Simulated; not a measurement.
Q: The mean radii <r> (bohr) of the occupied orbitals of an atom or ion are listed with their occupations. Calculated with a radial shooting solver on a logarithmic mesh with Libxc functionals: Dirac Kohn-Sham, SOGGA, spin-unpolarised, spherical densities, finite nucleus; Fermi nuclear charge, rms radius of each element as measured or else 0.836 A^(1/3) + 0.57 fm.

| orbital | occ. | <r> |
|---|---|---|
| 1s1/2 | 2 | 0.01389 |
| 2s1/2 | 2 | 0.05752 |
| 2p1/2 | 2 | 0.04661 |
| 2p3/2 | 4 | 0.05670 |
| 3s1/2 | 2 | 0.1497 |
| 3p1/2 | 2 | 0.1406 |
| 3p3/2 | 4 | 0.1588 |
| 3d3/2 | 4 | 0.1370 |
| 3d5/2 | 6 | 0.1424 |
| 4s1/2 | 2 | 0.3259 |
| 4p1/2 | 2 | 0.3243 |
| 4p3/2 | 4 | 0.3606 |
| 4d3/2 | 4 | 0.3579 |
| 4d5/2 | 6 | 0.3689 |
| 4f5/2 | 6 | 0.3597 |
| 4f7/2 | 8 | 0.3651 |
| 5s1/2 | 2 | 0.6830 |
| 5p1/2 | 2 | 0.7116 |
| 5p3/2 | 4 | 0.7910 |
| 5d3/2 | 4 | 0.8913 |
| 5d5/2 | 6 | 0.9197 |
| 6s1/2 | 2 | 1.501 |
| 6p1/2 | 2 | 1.666 |
| 6p3/2 | 3 | 1.874 |
| 5f5/2 | 2 | 1.454 |
| 6d3/2 | 1 | 2.548 |
| 6f5/2 | 1 | 5.967 |

Name the element and its charge. Open shells, if any, fill j = l - 1/2 first.

A: Z = 91, protactinium, charge +2: Pa2+ in [Hg] 5f2 6p5 6d1 6f1. The 1s radius gives Z: for a bare nucleus <r> = (2 gamma + 1)/(2Z) with gamma = sqrt(1 - (Z/c)^2), 0.01371 bohr for Z = 91, and screening makes it slightly larger (0.01389 here). The occupations add up to 89, and the charge is Z minus that.

The run behind this took 0.21 s of wall time on one thread (processor not recorded).
